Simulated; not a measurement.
Reaction (ligand exchange at the Sc–N bond): `[CH3][Sc]([NH2])[O][SiH3]` + HCl → `[CH3][Sc]([Cl])[O][SiH3]` + NH₃

Computed with an electronic-structure code on PBE0-D4/def2-TZVP structures; ΔE is electronic, products minus reactants. CCSD(T)/CBS adds triple-zeta CCSD(T) − MP2 to the extrapolated MP2 energy (def2 sets, frozen cores). This one scheme is used for every species. Functionals use def2-TZVPP. For Sc outer-core shells are correlated without core-valence functions, which leaves a few kJ/mol of doubt a bond. Scalar relativity is left out up to krypton. One conformer a species, not always the lowest.

`[CH3][Sc]([NH2])[O][SiH3]`:

Cartesian coordinates in Å:
```
C -2.335 0.504 -0.538
Sc -0.354 0.459 0.411
N -0.060 1.552 2.032
O 1.024 -0.625 -0.313
Si 2.178 -1.567 -0.966
H -2.959 1.328 -0.165
H -2.896 -0.422 -0.352
H -2.280 0.611 -1.629
H -0.758 2.148 2.463
H 0.784 1.632 2.584
H 1.903 -3.004 -0.683
H 2.237 -1.384 -2.443
H 3.516 -1.231 -0.404
```

HCl:

Z-matrix (Å, degrees):
```
Cl
H 1 1.279
```

`[CH3][Sc]([Cl])[O][SiH3]`:

```xyz
11

C     1.634   -0.917    1.480
Sc    0.664    0.838    0.669
Cl    1.405    2.935    1.312
O    -0.683    0.479   -0.576
Si   -1.851    0.174   -1.679
H     2.360   -1.324    0.763
H     2.188   -0.690    2.400
H     0.929   -1.727    1.702
H    -2.701   -0.958   -1.221
H    -1.234   -0.184   -2.984
H    -2.711    1.373   -1.866
```

NH₃:

Cartesian coordinates in Å:
```
N 0.070 0.232 0.144
H 0.881 -0.336 -0.069
H -0.574 -0.352 0.663
H -0.376 0.455 -0.738
```

```
       level  ΔE (kcal/mol)
      r2SCAN          -29.6
MP2/def2-SVP          -29.4
```

(1) What does CCSD(T)/CBS give? (Estimate.)

Largest T1 diagnostic among the species: 0.014.

Results:

(1) The program gave: -28.8 kcal/mol. The listed levels differ from it by -0.8, -0.6 kcal/mol.

From PBE to PBE0 (25 % exact exchange), in def2-TZVPP and without D4, ΔE moves by −1.5 kcal/mol. In def2-TZVPP, CCSD(T) changes the Hartree–Fock value by +4.5 kcal/mol (the triples alone add +0.3 kcal/mol) and MP2 changes it by +4.0 kcal/mol.

CCSD(T)/CBS has its own doubt, a few kJ/mol and more with outer-core shells, so smaller differences from it don't rank the levels.

Wall-clock times of runs on species here (2 to 13 atoms): CCSD(T)/def2-SVP single point (4 runs), 0.1 to 6.5 s each on 2 threads, plus one NVIDIA H100 GPU for 2 of the runs; PBE0-D4/def2-TZVPP single point (4 runs), 0.2 to 5 s each on 2 threads, plus one NVIDIA H100 GPU for 2 of the runs; PBE0-D4/def2-TZVP relaxation (4 runs), 0.65 to 37 s each on 2 threads, plus one NVIDIA H100 GPU for 2 of the runs; PBE0-D4/def2-TZVP vibrational analysis (4 runs), 1.5 to 85 s each on 2 threads, plus one NVIDIA H100 GPU for 2 of the runs. The processor was AMD EPYC 7R13 (where recorded). Some hosts and some GPUs were shared with other jobs. The program was a development build.
